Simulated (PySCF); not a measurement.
A geometry optimisation on In(OCMe2)Me3 (`CC(C)=[O]->[In]([CH3])([CH3])[CH3]`).

Computed with PBE0-D3(BJ)/def2-SVP geometry optimisation, gas phase, def2 core potentials past Kr (PySCF 2.14.0). Start geometry: GFN2-xTB. A driver script takes a list of jobs; this job's settings line and coordinates (Å) are shown.

Command:
```bash
OMP_NUM_THREADS=1 python probes_run.py task.json out
```

Input:
```
{"job": {"xc": "PBE0", "basis": "def2-SVP", "d3": "d3bj", "grid": 1, "maxiter": 40, "shake": 0.03, "kind": "geom"}, "charge": 0, "multiplicity": 1}
In     0.718260     0.003090    -1.375880
O      0.613240     0.052660     1.044820
C     -0.411090    -0.024220     1.737180
C     -0.126890    -0.012880     3.248460
C     -1.740350    -0.146120     1.176580
H     -0.819270     0.815390     3.668320
H     -0.605050    -0.954830     3.654040
H      0.860090     0.095090     3.542760
H     -1.781820    -0.999140     0.637050
H     -1.912960     0.718000     0.579270
H     -2.518130    -0.179770     2.008640
C      2.898820     0.070610    -1.503700
H      3.125820    -0.007740    -2.586410
H      3.215400    -0.767780    -0.930830
H      3.290590     0.952980    -1.116320
C     -0.545740     2.006660    -1.607240
H     -1.587160     1.785230    -1.845650
H     -0.169760     2.538610    -2.457780
H     -0.488410     2.582590    -0.743040
C     -0.472110    -1.855840    -1.691250
H     -0.021230    -2.337640    -2.624690
H     -1.445500    -1.818570    -1.898710
H     -0.219480    -2.526720    -0.937370
```

Task: Give the output.

Result: 
```
step   0  E = -502.37459411  max force = 0.109287
step   1  E = -502.40987923  max force = 0.039953
step   2  E = -502.41815504  max force = 0.023927
step   3  E = -502.42295110  max force = 0.006870
step   4  E = -502.42406316  max force = 0.004775
step   5  E = -502.42425365  max force = 0.001165
step   6  E = -502.42429375  max force = 0.000645
step   7  E = -502.42430930  max force = 0.000574
step   8  E = -502.42431999  max force = 0.000365
optimisation converged
```

Energies in Eh; «max force» is the largest Cartesian gradient component in Eh/bohr.

Task: Give the first gradient maximum in eV/Å.

Result: With 1 Eh/bohr = 51.422 eV/Å, 5.620 eV/Å.

Task: How much energy does the optimisation release, in kcal/mol?

Result: E(step 0) − E(last step) = 0.049726 Eh, which is 31.2 kcal/mol.

Main results: final energy -502.42432 Eh after 8 steps; dipole 5.04 D.

Task: Give the final coordinates.

Result: 0.098 Å rms from the input after alignment:
```
atom  x, y, z in Å
In1    0.6682    0.0604   -1.4073
O2     0.5741    0.0253    1.0128
C3    -0.3966   -0.0429    1.7488
C4    -0.2157   -0.0810    3.2341
C5    -1.7913   -0.0921    1.1991
H6    -0.7619    0.7564    3.6970
H7    -0.6601   -1.0061    3.6358
H8     0.8484   -0.0295    3.4929
H9    -1.8788   -0.9649    0.5340
H10   -1.9567    0.7959    0.5694
H11   -2.5597   -0.1423    1.9804
C12    2.8374    0.1334   -1.5412
H13    3.1613    0.0583   -2.5914
H14    3.2891   -0.7036   -0.9876
H15    3.2309    1.0761   -1.1321
C16   -0.4978    1.9005   -1.6139
H17   -1.5660    1.7054   -1.7979
H18   -0.1165    2.5050   -2.4518
H19   -0.4064    2.5159   -0.7038
C20   -0.3552   -1.8560   -1.6832
H21    0.0161   -2.3603   -2.5891
H22   -1.4441   -1.7342   -1.7933
H23   -0.1614   -2.5302   -0.8332
```

Task: How long does this job take on one thread of an Intel Xeon 6975P-C (shared host)? And the peak memory of the process?

Result: About 2.6 min, with 0.99 GiB resident at the peak, the Python interpreter and its libraries included.
Labels such as C1 count atoms from 1, the log's own numbers from 0.
